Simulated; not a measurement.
Ni25+, configuration [He] 2s1. All-electron calculation, scalar-relativistic Kohn-Sham, LB94 model potential, spin-polarised, spherical densities, finite nucleus; open shells are filled with parallel spins first; Fermi nuclear charge, rms radius 3.7757 fm. Program: a radial shooting solver on a logarithmic mesh with Libxc functionals.

Normalised radial functions P(r) = r R(r), r in bohr:

r,1s down
0.001967,0.5809
0.002624,0.7560
0.0035,0.9780
0.004668,1.2548
0.006225,1.5926
0.008237,1.9804
0.01099,2.4314
0.01465,2.9100
0.01954,3.3665
0.02607,3.7230
0.03477,3.8776
0.04637,3.7295
0.06185,3.2266
0.08249,2.4246
0.11,1.5100
0.1467,0.7323
0.1942,0.2635
0.259,0.0596
0.3454,0.0075
0.4606,0.0004
0.6144,0.0000

1s down: eigenvalue -10084.5 eV, 0 radial nodes, <r> = 0.0537 bohr, 90 % of the charge inside 0.0957 bohr.

The calculation behind this took 0.07 s of wall time on one thread (processor not recorded).
